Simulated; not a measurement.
Cu(AsH3)(CN) (CH₃AsCuN), 7 atoms. Hardware: 4 threads of Arm Neoverse V2 on a shared host.

The 6-31G sets use Cartesian d functions.

Task: How many basis functions does each of these runs have, and roughly what does it cost? PBE-D4/def2-TZVPD, charge 0 singlet, energy, from earlier orbitals; PBE0-D4/def2-TZVPD, charge 0 singlet, energy, from earlier orbitals; r2SCAN-D4/def2-TZVPD, charge 0 singlet, energy, from earlier orbitals; PBE0-D4/def2-SVP, charge 1 doublet at the geometry of the charge 0 singlet, energy with a search over starts; LC-ωPBE/def2-TZVP, charge 0 singlet, energy, from earlier orbitals; PBE0-D4/def2-SVP, charge 0 singlet, energy with a search over starts; PBE0-D4/def2-TZVP, charge 0 singlet, energy, from earlier orbitals; HF/6-31G, charge 0 singlet, energy; PBE-D4/def2-TZVP, charge 0 singlet, energy and forces, from earlier orbitals; PBE0-D4/def2-TZVP, charge 1 doublet at the geometry of the charge 0 singlet, energy, from earlier orbitals; PBE-D4/def2-SVP, charge 0 singlet, energy, from earlier orbitals; PBE0-D4/def2-SVP, charge 0 singlet, energy, from earlier orbitals.

Result: Other jobs shared the machine, so times can vary by a factor of up to 3. A dash marks memory too small to be measured apart from the calling script's.

```tsv
run	functions	fitting or Cholesky vectors	wall time	peak host memory (GiB)
HF/6-31G, charge 0 singlet, energy	82	887	0.55 s	–
PBE-D4/def2-SVP, charge 0 singlet, energy, from earlier orbitals	106	1251	0.9 s	–
PBE0-D4/def2-SVP, charge 0 singlet, energy, from earlier orbitals	106	1103	1.4 s	–
PBE0-D4/def2-SVP, charge 0 singlet, energy with a search over starts	106	1103	1.9 s	–
PBE-D4/def2-TZVP, charge 0 singlet, energy and forces, from earlier orbitals	173	1293	2 s	–
LC-ωPBE/def2-TZVP, charge 0 singlet, energy, from earlier orbitals	173	1293	2.1 s	–
PBE-D4/def2-TZVPD, charge 0 singlet, energy, from earlier orbitals	203	1382	2.1 s	–
PBE0-D4/def2-TZVP, charge 0 singlet, energy, from earlier orbitals	173	1432	2.8 s	–
PBE0-D4/def2-TZVPD, charge 0 singlet, energy, from earlier orbitals	203	1491	3.3 s	0.63
r2SCAN-D4/def2-TZVPD, charge 0 singlet, energy, from earlier orbitals	203	1382	4.6 s	–
PBE0-D4/def2-SVP, charge 1 doublet at the geometry of the charge 0 singlet, energy with a search over starts	106	1103	7 s	–
PBE0-D4/def2-TZVP, charge 1 doublet at the geometry of the charge 0 singlet, energy, from earlier orbitals	173	1432	14 s	1
```
